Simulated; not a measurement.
Computed with an electronic-structure code on PBE0-D4/def2-TZVP structures; ΔE is electronic, products minus reactants. CCSD(T)/CBS is the MP2 limit (def2-TZVPP, def2-QZVPP) plus CCSD(T) − MP2 in def2-TZVPP, frozen cores. Each species was taken in one conformer, which may not be the lowest.

Consider the isomerisation: `C[SiH]1CCO1` → `OC1([SiH3])CC1`.

`C[SiH]1CCO1`:

```xyz
13

C    -1.254   -1.532    0.535
Si    0.256   -0.450    0.556
C     0.819    0.406   -1.015
C     0.473    1.678   -0.209
O    -0.024    1.126    1.033
H    -1.636   -1.671    1.550
H    -1.011   -2.520    0.134
H    -2.048   -1.094   -0.073
H     1.314   -1.125    1.361
H     0.202    0.262   -1.901
H     1.870    0.320   -1.291
H     1.344    2.308   -0.007
H    -0.304    2.292   -0.672
```

`OC1([SiH3])CC1`:

```xyz
13

O     0.718    0.911    1.366
C     0.128    0.173    0.321
Si    1.259   -0.191   -1.122
C    -0.837   -0.867    0.799
C    -1.355    0.358    0.117
H     0.832    1.817    1.063
H     0.497   -0.919   -2.174
H     2.420   -1.013   -0.694
H     1.767    1.090   -1.690
H    -0.955   -0.922    1.874
H    -0.885   -1.818    0.283
H    -1.825    1.109    0.741
H    -1.763    0.271   -0.883
```

```csv
level,ΔE (kJ/mol)
MP2/def2-QZVPP,208.4
HF/CBS(def2),210.4
```

Task: What does CCSD(T)/CBS give? (An estimate is asked.)

Result: Computed: +206.6 kJ/mol. The listed levels differ from it by 1.8, 3.8 kJ/mol.

Largest T1 diagnostic among the species: 0.011.

From PBE to PBE0 (25 % exact exchange), in def2-TZVPP and without D4, ΔE moves by +5.7 kJ/mol.

CCSD(T)/CBS has its own doubt, a few kJ/mol and more with outer-core shells, so smaller differences from it don't rank the levels.

Wall-clock times of runs on species here (13 atoms): PBE0-D4/def2-TZVPP single point (2 runs), 2.2 to 3.4 s each; PBE0-D4/def2-TZVP relaxation (2 runs), 18 to 26 s each; MP2/def2-QZVPP single point (2 runs), 20 to 29 s each; CCSD(T)/def2-TZVPP single point (2 runs), 1.8 to 3.7 min each. They ran on 4 threads of Arm Neoverse V1 or Intel Xeon Platinum 8488C. The hosts were shared, so the times are rough. The program was a development build.
